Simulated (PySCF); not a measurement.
**Vertical excitation energies**

Compound: C4H12OSi2.
SMILES: `C[SiH2]C[C@@H]([SiH3])C=O`

Method used: TDDFT PBE0/def2-SVPD, vertical, gas phase, core orbitals frozen in the response in PySCF 2.14.0, density-fitted response routines. Geometry: GFN2-xTB, one conformer, isolated molecule. Torsions of this conformer, `[CH3:1][SiH2:2][CH2:3][C@@H:4]([SiH3:5])[CH:6]=[O:7]`: C1–Si2–C3–C4 180°, Si2–C3–C4–Si5 174°, C3–C4–C6–O7 153°.

| state | λ (nm) | E (eV) | f | main configurations (H = HOMO, L = LUMO) |
| --- | --- | --- | --- | --- |
| S1 | 295.1 | 4.20 | 0.0022 | H→L (93%) |
| S2 | 205.1 | 6.05 | 0.045 | H-1→L (92%) |
| S3 | 189.5 | 6.54 | 0.0071 | H→L+1 (91%) |
| S4 | 182.1 | 6.81 | 0.013 | H→L+2 (88%) |
| S5 | 171.5 | 7.23 | 0.019 | H→L+3 (67%), H-1→L+1 (17%) |
| S6 | 169.3 | 7.32 | 0.015 | H-1→L+1 (73%), H→L+3 (15%) |
| S7 | 169.1 | 7.33 | 0.036 | H→L+4 (70%), H→L+6 (9%), H→L+3 (9%) |
| S8 | 167.2 | 7.41 | 0.0039 | H-2→L (89%) |

Triplets (Tamm–Dancoff): T1 3.59 eV, H→L (93%); T2 5.17 eV, H-1→L (73%), H-4→L (8%); T3 6.34 eV, H→L+1 (81%).

The lowest singlet comes at 295 nm (405 kJ/mol) in the ultraviolet; it is very weak; its leading configuration is HOMO→LUMO (93%). The strongest level in the table is S2 at 6.05 eV (205 nm, f = 0.045). S1 has the pattern of n→π* at C=O. Of the 8 states listed, 5 reach f = 0.01 and none stays under 0.0005. Weighted by f, the mean energy of these states is 6.77 eV. The listed states span 3.21 eV, and the widest gap between neighbours is 1.84 eV (S1 to S2). Singlets were solved by full linear response, triplets in the Tamm–Dancoff approximation.

Timing: the TDDFT PBE0/def2-SVPD run behind this (19 atoms in its input) took 1.8 min of wall time on one thread of Arm Neoverse N1, with a peak memory of 1 GiB. The host was shared with other jobs.
